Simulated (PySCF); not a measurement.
Highest occupied level (eV) of eight silicon and germanium compounds: PBE beside HF, computed with PySCF for isolated molecules in the bases named; differences from unrounded values. The eight are the first of their class met in an unordered collection, after screening for sound electronic states; none was chosen by its value. Each molecule has one DFT geometry for both levels.

```json
[
 {"molecule": "H4OSe2Si, SMILES [SiH3]O[Se][SeH]", "basis": "def2-TZVP", "HF": "-9.70"},
 {"molecule": "C2H10O2Si2, SMILES C[C@H](O)[SiH2]O[SiH3]", "basis": "def2-TZVP", "HF": "-10.92"},
 {"molecule": "C₃H₆OSi, SMILES C#C[Si@H](O)C", "basis": "def2-TZVP", "HF": "-10.82"},
 {"molecule": "ClFH5NSi2, SMILES N[Si@@H](Cl)[SiH2]F", "basis": "def2-TZVP", "HF": "-11.01"},
 {"molecule": "C₂H₇ClFNSi, SMILES CC[Si@](N)(F)Cl", "basis": "def2-TZVP", "HF": "-11.86"},
 {"molecule": "C₂H₁₀OSi₃, SMILES [SiH3]C[Si@H](C=O)[SiH3]", "basis": "def2-TZVP", "HF": "-10.37"},
 {"molecule": "C3H12Si3, SMILES [SiH3][SiH2][SiH]1CCC1", "basis": "def2-TZVP", "HF": "-9.95"},
 {"molecule": "C2H8N2Si2, SMILES N[Si@@H]1C=N[C@H]1[SiH3]", "basis": "def2-TZVP", "HF": "-10.21"}
]
```

Q: Estimate the PBE values and say how PBE differs from HF over the set. (Estimate from the structure and the level; the computed values follow.)

A: 
| molecule | PBE | difference |
|---|---|---|
| H4OSe2Si, SMILES [SiH3]O[Se][SeH] | -5.70 | 4.00 |
| C2H10O2Si2, SMILES C[C@H](O)[SiH2]O[SiH3] | -5.96 | 4.96 |
| C₃H₆OSi, SMILES C#C[Si@H](O)C | -6.85 | 3.98 |
| ClFH5NSi2, SMILES N[Si@@H](Cl)[SiH2]F | -6.67 | 4.35 |
| C₂H₇ClFNSi, SMILES CC[Si@](N)(F)Cl | -6.64 | 5.23 |
| C₂H₁₀OSi₃, SMILES [SiH3]C[Si@H](C=O)[SiH3] | -5.60 | 4.77 |
| C3H12Si3, SMILES [SiH3][SiH2][SiH]1CCC1 | -6.34 | 3.61 |
| C2H8N2Si2, SMILES N[Si@@H]1C=N[C@H]1[SiH3] | -5.52 | 4.68 |
PBE lies below HF in 0 and above it in 8 of the eight; the mean signed difference is 4.45 and the largest 5.23 eV.
